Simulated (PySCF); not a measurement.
33S chemical shifts

Computational details: GIAO PBE0/pcSseg-1 shieldings, coordinates at the GFN2-xTB level, in PySCF (a single conformation, no solvent, equivalent nuclei averaged, relativity neglected).

Shieldings were converted by a linear fit to measured shifts: 33S: δ = 158.28 − 0.937σ (rms 33.3 ppm, 20 shifts vs sulfate, solution or neat liquid). A few per cent of atoms miss by over 2 rms, more outside the fitted compound classes.

**Question.** Give the 33S shifts of `Fc1csc([SiH3])p1`, `F[C@@H]1C[SiH2][Si@@](F)(S)C1`, `COC[C@H](F)S(=O)(=O)Cl`, `O=S(=O)(O)c1coc(S)cc1=S`.

**Answer.** 
```json
{"compound": "Fc1csc([SiH3])p1", "environment": "aromatic ring sulfur", "δ (ppm)": "-13"}
{"compound": "F[C@@H]1C[SiH2][Si@@](F)(S)C1", "environment": "sulfur bonded to Si, H", "δ (ppm)": "-502"}
{"compound": "COC[C@H](F)S(=O)(=O)Cl", "environment": "sulfonyl sulfur", "δ (ppm)": "30"}
{"compound": "[O:1]=[S:2](=[O:3])([OH:4])[c:5]1[cH:6][o:7][c:8]([SH:9])[cH:10][c:11]1=[S:12]", "environment": "S12: sulfur bonded to C", "δ (ppm)": "377"}
{"compound": "[O:1]=[S:2](=[O:3])([OH:4])[c:5]1[cH:6][o:7][c:8]([SH:9])[cH:10][c:11]1=[S:12]", "environment": "S2: sulfonyl sulfur", "δ (ppm)": "-39"}
{"compound": "[O:1]=[S:2](=[O:3])([OH:4])[c:5]1[cH:6][o:7][c:8]([SH:9])[cH:10][c:11]1=[S:12]", "environment": "S9: thiol sulfur", "δ (ppm)": "-313"}
```

**Question.** Match the shifts 42, -13, -257, -527 ppm to `S[SiH2]N1CCCC1`, `Fc1csc([SiH3])p1`, `Cc1cpc(C#N)s1`, `CCS[C@@H]1C[Si@H]1C`.

**Answer.** 42: Cc1cpc(C#N)s1 (aromatic ring sulfur); -13: Fc1csc([SiH3])p1 (aromatic ring sulfur); -257: CCS[C@@H]1C[Si@H]1C (sulfide sulfur); -527: S[SiH2]N1CCCC1 (sulfur bonded to Si, H).

Cost: 8 timed runs behind this (PBE0/pcSseg-1 NMR shielding; inputs of 11 to 19 atoms) took 14 s to 3.4 min of wall time each (median 36 s), on one thread of various Arm Neoverse and Intel Xeon processors (where recorded). Some hosts were shared, so the times are rough.
